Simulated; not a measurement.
Calculated with an electronic-structure code (gas phase, PBE0-D4/def2-TZVP geometries, no zero-point term in ΔE). CBS: MP2 limit from def2 TZ/QZ plus the TZ coupled-cluster correction, frozen cores. DFT in def2-TZVPP. B3LYP here is the variant with VWN-RPA as its local correlation; programs differ in this. For Ge outer-core shells are correlated without core-valence functions, which leaves a few kJ/mol of doubt a bond. Scalar relativity is left out up to krypton. One conformer a species, not always the lowest.

`C[C@@H]1[O][Ge@@H]1[OH]` → `O=C(O)[CH2][GeH3]`  (isomerisation)

`C[C@@H]1[O][Ge@@H]1[OH]`:

Z-matrix (Å, degrees):
```
C
C 1 1.498
H 1 1.095 2 109.6
H 1 1.092 2 112.2 3 119.4
H 1 1.093 2 110.7 3 -119.4
O 2 1.450 1 115.3 3 -65.8
Ge 2 1.899 1 123.6 3 -140.3
H 2 1.093 1 113.3 3 66.0
O 7 1.766 2 122.4 1 12.0
H 7 1.521 2 130.4 1 -165.9
H 9 0.961 7 112.1 2 16.5
```

`O=C(O)[CH2][GeH3]`:

Cartesian coordinates in Å:
```
O 0.728 0.307 -2.069
C 0.921 0.251 -0.884
O 1.987 -0.386 -0.358
C 0.035 0.817 0.166
Ge -1.308 -0.513 0.748
H 2.483 -0.746 -1.106
H 0.606 1.115 1.045
H -0.503 1.670 -0.245
H -0.597 -1.725 1.364
H -2.147 -0.947 -0.460
H -2.205 0.157 1.800
```

| level | ΔE (kJ/mol) | difference from CCSD(T)/CBS |
| --- | --- | --- |
| B3LYP-D4 | -77.2 | -20.5 |
| PBE | -68.7 | -12.0 |
| PBE0 | -74.6 | -17.9 |
| B3LYP | -77.2 | -20.5 |
| CCSD/def2-TZVPP | -70.8 | -14.1 |
| HF/def2-QZVPP | -107.1 | -50.4 |
| MP2/def2-QZVPP | -49.6 | 7.1 |
| HF/CBS(def2) | -106.7 | -50.0 |
| MP2/CBS(def2) | -46.4 | 10.3 |
| CCSD/CBS(def2) | -61.4 | -4.7 |
| CCSD(T)/CBS | -56.7 | 0 |

Largest T1 diagnostic among the species: 0.014.

From PBE to PBE0 (25 % exact exchange), in def2-TZVPP and without D4, ΔE moves by −5.9 kJ/mol. In def2-TZVPP, CCSD(T) changes the Hartree–Fock value by +43.2 kJ/mol (the triples alone add +4.6 kJ/mol) and MP2 changes it by +53.6 kJ/mol.

CCSD(T)/CBS has its own doubt, a few kJ/mol and more with outer-core shells, so smaller differences from it don't rank the levels.

Wall times of runs on species here (11 atoms): PBE0-D4/def2-TZVPP single point (2 runs), 2.6 to 3.1 s each; B3LYP-D4/def2-TZVPP single point (2 runs), 4 to 4.8 s each; MP2/def2-QZVPP single point (2 runs), 22 to 26 s each; PBE0-D4/def2-TZVP relaxation (2 runs), 52 to 81 s each; CCSD(T)/def2-TZVPP single point (2 runs), 3.7 to 4.5 min each. They ran on 4 threads of Arm Neoverse V2. The hosts were shared, so the times are rough. The program was a development build.
